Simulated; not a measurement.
Reactions of `[F][AlH][SeH]`.

Isolated molecules relaxed with PBE0-D4/def2-TZVP; ΔE leaves out vibrations. CCSD(T)/CBS adds triple-zeta CCSD(T) − MP2 to the extrapolated MP2 energy (def2 sets, frozen cores). This one scheme is used for every species. Functionals use def2-TZVPP. B3LYP here is the variant with VWN-RPA as its local correlation; programs differ in this. Elements past krypton have def2 core potentials. For Br, Ge, In, Se, Sn outer-core shells are correlated without core-valence functions, which leaves a few kJ/mol of doubt a bond. Scalar relativity is left out up to krypton. One conformer a species, not always the lowest.

| reaction | PBE0-D4 (kJ/mol) | B3LYP-D4 (kJ/mol) |
| --- | --- | --- |
| `[F][AlH][SeH]` + `C[CH2][Ge][CH2]C` → `C[CH2][AlH][SeH]` + `C[CH2][Ge][F]` | 47 | 47 |
| `[F][AlH][SeH]` + CH₃SH → `C[S][AlH][F]` + H₂Se | 13 | 12 |
| `[F][AlH][SeH]` + `C[O][SnH]([Cl])[Cl]` → `C[O][Sn]([Cl])([Cl])[SeH]` + `[F][AlH2]` | 47 | 40 |
| `[F][AlH][SeH]` + `N[SiH3]` → `N[SiH2][AlH][SeH]` + H–F | 169 | 190 |
| `[F][AlH][SeH]` + `BC(=C)Cl` → `C=[C](Cl)[AlH][F]` + `B[SeH]` | 44 | 44 |
| `[F][AlH][SeH]` + `[F][InH][Cl]` → `[F][In]([Cl])[SeH]` + `[F][AlH2]` | 24 | 19 |
| `[F][AlH][SeH]` + HBr → `[F][AlH][Br]` + H₂Se | -38 | -41 |
| `[F][AlH][SeH]` + `BrC1CO1` → `[F][AlH][Br]` + `[SeH]C1CO1` | -39 | -42 |
| `[F][AlH][SeH]` + `C#[C][SnH]([CH3])[CH3]` → `C[Se][AlH][F]` + `C#[C][SnH2][CH3]` | 39 | 39 |
| `[F][AlH][SeH]` + `OCC1CC1` → `[OH][Al]([F])[SeH]` + `CC1CC1` | -206 | -212 |

(1) Give the CCSD(T)/CBS values in the same order. (Best estimate.)

Largest T1 diagnostic: 0.015, for `[F][InH][Cl]`.

Results:

(1) Computed: 60, 15, 44, 188, 44, 20, -41, -44, 47, -216 kJ/mol.

Wall times of runs on species here (2 to 15 atoms): PBE0-D4/def2-TZVPP single point (28 runs), 0.15 to 20 s each on 2 to 4 threads, plus one NVIDIA H100 GPU for 3 of the runs; PBE0-D4/def2-TZVP vibrational analysis (24 runs), 1.2 s to 3.4 min each on 2 to 4 threads, plus one NVIDIA H100 GPU for one of the runs. They ran on various AMD EPYC, Arm Neoverse and Intel Xeon processors (where recorded). Some hosts and some GPUs were shared with other jobs. The program was a development build.
